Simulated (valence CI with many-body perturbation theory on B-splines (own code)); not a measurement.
Values are calculated unless marked as measured or tabulated.
Sensitivity of CI+MBPT for Bh XLIII

Method: configuration interaction combined with many-body perturbation theory (CI+MBPT): five valence electrons over a frozen Dirac-Fock core [Kr] 4d10 4f14, radial functions for each j: 6 s, 6 p, 5 d, 3 f, 1 g, with the one-electron correlation potential Σ1, the two-electron term Σ2, the three-electron term Σ3, Breit, model QED; selected CI, second order for the rest, scaled by the run's own slope (own B-spline code, finite nucleus).

No measured spectrum was set against this ion. As an estimate, large intervals hold to a few tenths of a per cent, small ones and those within an open d or f shell to about a per cent. The list stops below the first excitations out of the core. The start configuration was taken from a lighter ion of the sequence.

The reference run has the lowest level (5s^2 5p1/2^2 5p3/2) J=3/2 and an ionisation energy of 1645.42 eV. Its largest variational space holds 9995 state functions.

Levels are named by their leading jj configuration (3d3/2^4 stands for four electrons in 3d with j = 3/2), which in mixed levels can hold well under half, so a name can repeat and another be missing.

Changed runs:
A. highest l with Σ1, explicit Σ2 and valence Breit (higher l get mean screening factors) 3 → 2; scale of Σ1 1 → 0; scale of Σ2 1 → 0; three-electron term on → off
B. scale of Σ1 1 → 1.1
C. selection threshold (hartree) 2e-08 → 2e-07
D. Davidson tolerance 2e-05 → 0.03 (bad on purpose)

Excitation energies of the reference run in cm⁻¹, and shifts in cm⁻¹:

| Level | Reference | A | B | C | D |
| --- | --- | --- | --- | --- | --- |
| (5s^2 5p1/2^2 5d3/2) J=3/2 | 1234260 | -1772 | +154 | +0.1 | 0 |
| (5s^2 5p1/2 5p3/2^2) J=3/2 | 1535450 | -15311 | +802 | -0.3 | +0.1 |
| (5s^2 5p1/2^2 5d5/2) J=5/2 | 1552000 | +925 | +315 | +0.2 | +0.1 |
| (5s^2 5p1/2 5p3/2^2) J=5/2 | 1568950 | -14161 | +802 | -0.5 | +0.1 |
| (5s^2 5p1/2 5p3/2^2) J=1/2 | 1614600 | -12630 | +804 | +0.4 | 0 |
| (5s 5p1/2^2 5p3/2^2) J=5/2 | 2350810 | -15265 | +749 | +0.2 | +0.1 |
| (5s 5p1/2^2 5p3/2^2) J=1/2 | 2449220 | -10115 | +757 | +0.7 | 0 |
| (5s 5p1/2^2 5p3/2^2) J=3/2 | 2456520 | -6349 | +759 | 0 | +0.2 |
| Ionisation energy (eV) | 1645.42 | -3.21 | +0.24 | +5e-05 | 0 |

Cost: 5 timed runs behind this took 64 to 84 s of wall time each (median 79 s), on one thread of Arm Neoverse V1. The hosts were shared, so the times are rough.
